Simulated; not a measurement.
Results at the PBE0-D4/def2-TZVP geometry: HOMO energy (PBE0/def2-TZVPP) -6.26 eV; LUMO energy (PBE/def2-TZVPP) -2.46 eV; HOMO energy (ωB97M-V/def2-TZVPP) -8.42 eV.

Which molecule gave them?
A. `C[C](=O)[InH2]`
B. `O[SiH](F)C[SiH3]`
C. `[CH2]1[AlH][S]1`
D. `[CH3][AlH][CH2][SiH2]F`

A. The others give `[CH3][AlH][CH2][SiH2]F`: -8.15, -2.07, -10.37; `O[SiH](F)C[SiH3]`: -8.75, -0.44, -10.97; `[CH2]1[AlH][S]1`: -6.90, -2.06, -9.00.

Wall times of runs on species here: PBE0-D4/def2-TZVP vibrational analysis (2 runs), 46 s to 5.1 min each. They ran on 2 threads of Arm Neoverse N1 or Arm Neoverse V1. Shared hosts; development build.
